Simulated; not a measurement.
Q: Lr V, configuration [Rn] 5f13 (the NIST ground configuration). Calculated with a radial shooting solver on a logarithmic mesh with Libxc functionals: non-relativistic Kohn-Sham, SCAN, spin-polarised, spherical densities, point nucleus; open shells are filled with parallel spins first (spin-orbit coupling, left out, can overturn this in heavy ions); meta-GGA in the generalised Kohn-Sham scheme; relativity is left out, which matters for an element this heavy. Some entries of the table are withheld. Estimate them.

orbital,occ.,eigenvalue (hartree),<1/r> (bohr^-1)
1s down,1,-4673.168,102.4
1s up,1,-4673.168,102.4
2s up,1,-831.3611,24.43
2s down,1,-831.3596,24.43
2p up,3,-807.3092,24.47
2p down,3,-807.3083,24.47
3s up,1,-218.8915,9.725
3s down,1,-218.8866,9.725
3p up,3,-206.7332,9.683
3p down,3,-206.7278,9.683
3d up,5,-184.0517,9.641
3d down,5,-184.0459,9.641
4s up,1,-59.83816,4.513
4s down,1,-59.83534,4.513
4p up,3,-53.96379,4.436
4p down,3,-53.96036,4.436
4d up,5,-43.00250,4.297
4d down,5,-42.99780,4.297
4f up,7,-27.75035,4.098
4f down,7,-27.74259,4.098
5s up,1,-14.52777,2.159
5s down,1,-14.49321,2.160
5p up,3,-12.07675,2.072
5p down,3,-12.04214,2.072
5d up,5,-7.70882,(1)
5d down,5,-7.67506,(2)
6s up,1,-3.14195,0.9162
6s down,1,-3.14082,0.9156
5f up,7,-2.44578,(3)
6p up,3,(4),0.8266
6p down,3,(5),0.8265
5f down,6,-2.41610,(6)

A: 
(1) 5d up <1/r> (bohr^-1): 1.881
(2) 5d down <1/r> (bohr^-1): 1.881
(3) 5f up <1/r> (bohr^-1): 1.460
(4) 6p up eigenvalue (hartree): -2.43507
(5) 6p down eigenvalue (hartree): -2.43152
(6) 5f down <1/r> (bohr^-1): 1.457

Run time: the calculation behind this needed 0.23 s of wall time on one thread of Arm Neoverse V2. The host was shared, so the time is rough.
